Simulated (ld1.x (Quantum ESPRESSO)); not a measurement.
## curium: TM pseudisation with PBE, scalar-relativistic reference atom.

| Quantity | Value |
| --- | --- |
| Element | Cm |
| Generator | ld1.x (Quantum ESPRESSO) 7.5 |
| Type | norm-conserving Troullier–Martins (Kleinman–Bylander form) |
| Functional | PBE |
| Relativity | scalar-relativistic |
| Frozen core | [Xe] 4f14 5d10 6s2 |
| Valence charge | 16 |
| Reference configuration | 5f7 6p6 6d1 7s2 7p0 |
| Partial waves | 7s (bound): rc 2.90 bohr; 6p (bound): rc 2.70 bohr; 6d (bound): rc 2.40 bohr; 5f (bound): rc 1.05 bohr |
| Local potential | all-electron potential smoothed inside 0.90 bohr (lloc = -2) |
| Core correction | Bessel-smoothed model core, default radius (core density twice the valence density) |

Task: Does the generator finish with these settings?

Result: Yes, a potential is produced.

Task: Estimate the cutoffs (Ry, on a coarse ladder) from which the occupation-weighted sum of valence levels, in a spherical-Bessel basis at the reference potential, stays within 10 and 1 mRy of its value at 400 Ry.

Result: 180 Ry and 200 Ry.

Task: What does a ghost test show?

Result: Ghost states, extra bound levels that the all-electron valence spectrum of the same l lacks: s at -432.5 eV, p at -117.5 eV, s at -105.2 eV, d at -25.8 eV. A true bound ghost makes a file unfit for plane-wave use.

Task: Which valence shell sets the plane-wave cutoff?

Result: 5f: its level needs 180 Ry to come within 1 mRy, against 12 Ry for 6p.

Its largest configuration-test error is -214 meV (5f8 6p6 6d0 7s1 7p0). 1 of 7 tests not solved or not reliable. Not counted: 5f7 6p6 6d1 7s0 7p1 (solver errors, printed error -2.1 eV).

Run time: the calculation behind this took 3.2 s of wall time on one thread (processor not recorded).
